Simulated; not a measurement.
Input (B3LYP-D3(BJ)/def2-TZVP):

Input:
```yaml
crystal:
  periodic: [false, false, false]
  atoms:
    - {symbol: C, position_ang: [0.05496606, -0.04944185, 0.62122601]}
    - {symbol: F, position_ang: [0.57753559, 0.98601830, -0.30143708]}
    - {symbol: F, position_ang: [-0.61527048, -0.93405631, -0.36111129]}
basis:
  gaussian:
    orbitals: def2-TZVP
hamiltonian:
  xc: b3lyp
  dispersion: d3bj
total_charge: -1
magnetization: {spin_polarized: true, initial_magnetization: 1}
relax: {f_tol: 0.002, max_steps: 150}
```

Output:

```
Functional definition: B3LYP
integrals: 0.01 GiB planned
492 factors; their error is unknown
mean field: 0.24 GiB planned
mean field evaluation 1: about -6468.2538 eV, gradient 2.9e1 eV
mean field evaluation 2: about -6464.5080 eV, gradient 5.0e1 eV
mean field evaluation 4: about -6471.1946 eV, gradient 1.3e0 eV
mean field evaluation 8: about -6471.2233 eV, gradient 3.1e-2 eV
mean field evaluation 16: about -6471.2233 eV, gradient 7.4e-6 eV
mean field -6471.22334799 eV, -237.8130716857 hartree, gradient 7.4e-6 eV, S^2 0.755453; 0 other end points of the search recorded, 0 dependent functions left out
the calculation of the forces begins
reference -6471.22349491 eV, -237.8130770850 hartree; 13, 12 occupied and 80, 81 virtual orbitals, 492 factors
relax step   1: F+E_penalty+E_count = -6471.25491124 eV  Δ(F+E_penalty+E_count) = +0.000e0 eV  max|allowed force component| = 7.988e-1 eV/Å  Δτ_max = 0.0000 Å  (31 SCF iters, accepted)
these checks for a lower state are left out or cut short: starts, cluster_reference, orbital_swaps, neighbouring_geometries, increment
integrals: 0.01 GiB planned
492 factors; their error is unknown
mean field: 0.24 GiB planned
mean field -6471.23498355 eV, -237.8134992848 hartree, gradient 1.2e-5 eV, S^2 0.755442; 0 other end points of the search recorded, 0 dependent functions left out
the calculation of the forces begins
reference -6471.23513023 eV, -237.8135046751 hartree; 13, 12 occupied and 80, 81 virtual orbitals, 492 factors
relax step   2: F+E_penalty+E_count = -6471.26655725 eV  Δ(F+E_penalty+E_count) = -1.165e-2 eV  max|allowed force component| = 4.635e-1 eV/Å  Δτ_max = 0.0091 Å  (32 SCF iters, accepted)
these checks for a lower state are left out or cut short: starts, cluster_reference, orbital_swaps, neighbouring_geometries, increment
integrals: 0.01 GiB planned
492 factors; their error is unknown
mean field: 0.25 GiB planned
mean field evaluation 32: about -6471.2426 eV, gradient 1.1e-5 eV
mean field -6471.24261912 eV, -237.8137798869 hartree, gradient 1.1e-5 eV, S^2 0.755360; 0 other end points of the search recorded, 0 dependent functions left out
the calculation of the forces begins
reference -6471.24276560 eV, -237.8137852699 hartree; 13, 12 occupied and 80, 81 virtual orbitals, 492 factors
relax step   3: F+E_penalty+E_count = -6471.27424499 eV  Δ(F+E_penalty+E_count) = -7.688e-3 eV  max|allowed force component| = 5.869e-2 eV/Å  Δτ_max = 0.0184 Å  (31 SCF iters, accepted)
these checks for a lower state are left out or cut short: starts, cluster_reference, orbital_swaps, neighbouring_geometries, increment
integrals: 0.01 GiB planned
492 factors; their error is unknown
mean field: 0.25 GiB planned
mean field -6471.24287404 eV, -237.8137892549 hartree, gradient 1.2e-5 eV, S^2 0.755379; 0 other end points of the search recorded, 0 dependent functions left out
the calculation of the forces begins
reference -6471.24302050 eV, -237.8137946375 hartree; 13, 12 occupied and 80, 81 virtual orbitals, 492 factors
relax step   4: F+E_penalty+E_count = -6471.27448878 eV  Δ(F+E_penalty+E_count) = -2.438e-4 eV  max|allowed force component| = 2.068e-3 eV/Å  Δτ_max = 0.0039 Å  (34 SCF iters, accepted)
these checks for a lower state are left out or cut short: starts, cluster_reference, orbital_swaps, neighbouring_geometries, increment
integrals: 0.01 GiB planned
492 factors; their error is unknown
mean field: 0.25 GiB planned
mean field -6471.24287405 eV, -237.8137892553 hartree, gradient 2.7e-5 eV, S^2 0.755379; 0 other end points of the search recorded, 0 dependent functions left out
the calculation of the forces begins
reference -6471.24302052 eV, -237.8137946379 hartree; 13, 12 occupied and 80, 81 virtual orbitals, 492 factors
relax step   5: F+E_penalty+E_count = -6471.27448925 eV  Δ(F+E_penalty+E_count) = -4.697e-7 eV  max|allowed force component| = 3.411e-5 eV/Å  Δτ_max = 0.0002 Å  (20 SCF iters, accepted)
integrals: 0.01 GiB planned
492 factors; their error is unknown
mean field: 0.25 GiB planned
mean field evaluation 64: about -6471.2429 eV, gradient 6.2e-6 eV
mean field -6471.24287405 eV, -237.8137892553 hartree, gradient 2.7e-5 eV, S^2 0.755379; 1 other end points of the search recorded, 0 dependent functions left out
the calculation of the forces begins
reference -6471.24302052 eV, -237.8137946379 hartree; 13, 12 occupied and 80, 81 virtual orbitals, 492 factors
Total energy: -6471.27463571 eV, -237.8149564750 hartree
Atom 0 at     0.053535    -0.048008     0.602898 Å, force    -0.000010    -0.000008    -0.000034 eV/Å
Atom 1 at     0.568742     0.969996    -0.292757 Å, force    -0.000001    -0.000005     0.000011 eV/Å
Atom 2 at    -0.605046    -0.919468    -0.351463 Å, force     0.000011     0.000013     0.000023 eV/Å
Dipole moment:    -0.031730     0.032435    -0.409449 e Å
```
